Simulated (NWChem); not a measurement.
System: GaH4SF; SMILES of its parts S.[F][GaH2]

NWChem input:

```
start job
memory heap 200 mb stack 900 mb global 1100 mb
geometry units angstroms noautoz
  Ga     0.397575     0.765522     0.053397
  H      1.267307     0.983955     1.333253
  H      0.774351     0.902812    -1.459449
  F     -1.359274     0.941696     0.357829
  S     -0.084006    -1.837601     0.208133
  H     -1.294001    -1.319398     0.535149
  H     -0.420199    -1.962964    -1.094712
end
basis spherical
  * library def2-svp
end
dft
  xc xpbe96 cpbe96
  iterations 150
  mulliken
end
task dft energy
```

Parts of the log:

```
             Northwest Computational Chemistry Package (NWChem) 7.3.0
             --------------------------------------------------------

 C1  symmetry detected

                             Geometry "geometry" -> ""
                             -------------------------

 Output coordinates in angstroms (scale by  1.889725989 to convert to a.u.)

  No.       Tag          Charge          X              Y              Z
 ---- ---------------- ---------- -------------- -------------- --------------
    1 Ga                  31.0000     0.37802352     0.76378880     0.00903191
    2 H                    1.0000     1.00044668     1.00096302     1.42272067
    3 H                    1.0000     1.00227740     0.95125170    -1.41387935
    4 F                    9.0000    -1.41196703     0.84226732     0.00594923
    5 S                   16.0000     0.01999183    -1.86343909     0.04902895
    6 H                    1.0000    -1.25478506    -1.41553058     0.16685755
    7 H                    1.0000    -0.07883406    -1.97951756    -1.29369439

 Effective nuclear repulsion energy (a.u.)     264.1632727338

  pbe96 is a nonlocal functional; adding pw91lda local functional.

                                 NWChem DFT Module
                                 -----------------

 Summary of "ao basis" -> "ao basis" (spherical)
 ------------------------------------------------------------------------------
       Tag                 Description            Shells   Functions and Types
 ---------------- ------------------------------  ------  ---------------------
 Ga                         def2-svp                12       32   5s4p3d
 H                          def2-svp                 3        5   2s1p
 F                          def2-svp                 6       14   3s2p1d
 S                          def2-svp                 8       18   4s3p1d

            General Information
            -------------------
          SCF calculation type: DFT
          Wavefunction type:  closed shell.
          No. of atoms     :     7
          No. of electrons :    60
           Alpha electrons :    30
            Beta electrons :    30
          Charge           :     0
          Spin multiplicity:     1
          Use of symmetry is: off; symmetry adaption is: off
          Maximum number of iterations: 150
          AO basis - number of functions:    84
                     number of shells:    38
          Convergence on energy requested:  1.00D-06
          Convergence on density requested:  1.00D-05
          Convergence on gradient requested:  5.00D-04

              XC Information
              --------------
          PerdewBurkeErnzerhof Exchange Functional  1.000
            Perdew 1991 LDA Correlation Functional  1.000 local
           PerdewBurkeErnz. Correlation Functional  1.000 non-local

             Grid Information
             ----------------
          Grid used for XC integration:  medium
          Radial quadrature: Mura-Knowles
          Angular quadrature: Lebedev.
          Tag              B.-S. Rad. Rad. Pts. Rad. Cut. Ang. Pts.
          ---              ---------- --------- --------- ---------
          Ga                  1.30      112          10.0       590
          H                   0.35       45          11.0       434
          F                   0.50       49          10.0       434
          S                   1.00       88          10.0       590
          Grid pruning is: on
          Number of quadrature shells:   429
          Spatial weights used:  Erf1

      Superposition of Atomic Density Guess
      -------------------------------------

 Sum of atomic energies:       -2421.61280690

      Non-variational initial energy
      ------------------------------

 Total energy =   -2421.980997
 1-e energy   =   -3901.926604
 2-e energy   =    1215.782334
 HOMO         =      -0.339036
 LUMO         =       0.047573

     ---------------------------------------------
      Total Density - Mulliken Population Analysis
     ---------------------------------------------

    Atom       Charge   Shell Charges
 -----------   ------   -------------------------------------------------------
    1 Ga  31    30.16   2.00  2.00  2.00  0.92  0.21  6.00  5.98  0.61  0.37  8.10  1.83  0.14
    2 H    1     1.18   0.69  0.48  0.01
    3 H    1     1.18   0.69  0.49  0.01
    4 F    9     9.75   1.99  1.16  0.80  3.58  2.21  0.00
    5 S   16    16.15   2.00  1.99  1.18  0.62  5.94  1.73  2.65  0.03
    6 H    1     0.79   0.57  0.19  0.03
    7 H    1     0.79   0.57  0.19  0.03

   convergence    iter        energy       DeltaE   RMS-Dens  Diis-err
 ---------------- ----- ----------------- --------- --------- ---------
 d= 0,ls=0.0,diis     1  -2424.2056940208 -2.69D+03  3.23D-02  8.13D-01
 d= 0,ls=0.0,diis     2  -2423.6077221834  5.98D-01  2.37D-02  7.42D+00
 d= 0,ls=0.0,diis     3  -2424.2997396418 -6.92D-01  2.40D-03  6.14D-02
 d= 0,ls=0.0,diis     4  -2424.3032382833 -3.50D-03  9.01D-04  2.82D-02
 d= 0,ls=0.0,diis     5  -2424.3050775463 -1.84D-03  3.14D-04  1.08D-03
  Resetting Diis
 d= 0,ls=0.0,diis     6  -2424.3051786196 -1.01D-04  6.08D-05  2.01D-05
 d= 0,ls=0.0,diis     7  -2424.3051810341 -2.41D-06  5.27D-05  3.51D-06
 d= 0,ls=0.0,diis     8  -2424.3051803578  6.76D-07  3.14D-05  8.50D-06
 d= 0,ls=0.0,diis     9  -2424.3051815721 -1.21D-06  5.20D-06  3.56D-07
 d= 0,ls=0.0,diis    10  -2424.3051816027 -3.06D-08  1.02D-06  1.19D-08

         Total DFT energy =    -2424.305181602742
      One electron energy =    -3902.305245228829
           Coulomb energy =     1325.906297382264
    Exchange-Corr. energy =     -112.069506490022
 Nuclear repulsion energy =      264.163272733844

 Numeric. integr. density =       60.000032165918

                       DFT Final Molecular Orbital Analysis
                       ------------------------------------

 Vector   28  Occ=2.000000D+00  E=-2.997751D-01
              MO Center= -4.7D-01,  7.6D-01,  1.5D-02, r^2= 2.9D+00
   Bfn.  Coefficient  Atom+Function         Bfn.  Coefficient  Atom+Function
  ----- ------------  ---------------      ----- ------------  ---------------
    46      0.357893  4 F  px                47     -0.346841  4 F  py
    49     -0.242849  4 F  px                50      0.241379  4 F  py
    12      0.193513  1 Ga px                33      0.167846  2 H  s
    38      0.163647  3 H  s                  4      0.140989  1 Ga s
     5      0.114864  1 Ga s                 68     -0.113465  5 S  py

 Vector   29  Occ=2.000000D+00  E=-2.658988D-01
              MO Center= -4.5D-01, -5.0D-01,  2.5D-02, r^2= 3.8D+00
   Bfn.  Coefficient  Atom+Function         Bfn.  Coefficient  Atom+Function
  ----- ------------  ---------------      ----- ------------  ---------------
    68      0.475866  5 S  py                47     -0.426431  4 F  py
    65      0.336983  5 S  py                50      0.298624  4 F  py
    62      0.190319  5 S  py                 4     -0.133698  1 Ga s
    33     -0.102868  2 H  s                 76     -0.102558  6 H  s
    38     -0.098129  3 H  s                  3      0.072705  1 Ga s

 Vector   30  Occ=2.000000D+00  E=-2.470437D-01
              MO Center=  1.6D-01,  8.8D-01, -2.2D-03, r^2= 3.1D+00
   Bfn.  Coefficient  Atom+Function         Bfn.  Coefficient  Atom+Function
  ----- ------------  ---------------      ----- ------------  ---------------
    48      0.392335  4 F  pz                51     -0.280429  4 F  pz
    38     -0.278997  3 H  s                 33      0.276349  2 H  s
    39     -0.272434  3 H  s                 34      0.265248  2 H  s
    14      0.214974  1 Ga pz                11     -0.131775  1 Ga pz
    21      0.125019  1 Ga d  1               8      0.043192  1 Ga pz

 Vector   31  Occ=0.000000D+00  E=-4.091085D-02
              MO Center=  2.5D-02, -1.3D+00, -3.9D-01, r^2= 4.3D+00
   Bfn.  Coefficient  Atom+Function         Bfn.  Coefficient  Atom+Function
  ----- ------------  ---------------      ----- ------------  ---------------
    81      0.848788  7 H  s                 69      0.688096  5 S  pz
    76     -0.498380  6 H  s                 67     -0.415661  5 S  px
    16     -0.402366  1 Ga py                60     -0.335015  5 S  s
    80      0.305245  7 H  s                 75     -0.244501  6 H  s
    66      0.235830  5 S  pz                13     -0.198323  1 Ga py

 Vector   32  Occ=0.000000D+00  E=-2.135158D-02
              MO Center=  2.6D-01,  1.3D-01, -1.7D-01, r^2= 5.4D+00
   Bfn.  Coefficient  Atom+Function         Bfn.  Coefficient  Atom+Function
  ----- ------------  ---------------      ----- ------------  ---------------
    16      0.645724  1 Ga py                81      0.646643  7 H  s
    69      0.466307  5 S  pz                13      0.401964  1 Ga py
    68      0.305898  5 S  py                60     -0.279685  5 S  s
     4     -0.260400  1 Ga s                 80      0.226263  7 H  s
    67      0.213958  5 S  px                15     -0.205251  1 Ga px

 Vector   33  Occ=0.000000D+00  E=-1.174791D-02
              MO Center= -5.9D-01, -1.3D+00, -1.4D-01, r^2= 3.9D+00
   Bfn.  Coefficient  Atom+Function         Bfn.  Coefficient  Atom+Function
  ----- ------------  ---------------      ----- ------------  ---------------
    76     -1.009380  6 H  s                 60      0.923530  5 S  s
    67     -0.670196  5 S  px                81     -0.492248  7 H  s
    75     -0.351832  6 H  s                 59      0.328301  5 S  s
     4      0.311201  1 Ga s                  5     -0.312254  1 Ga s
    16      0.289083  1 Ga py                68      0.281374  5 S  py

     ---------------------------------------------
      Total Density - Mulliken Population Analysis
     ---------------------------------------------

[...]
```

Level: PBE/def2-SVP. All runs use the structure optimised with PBE0/def2-SVP.
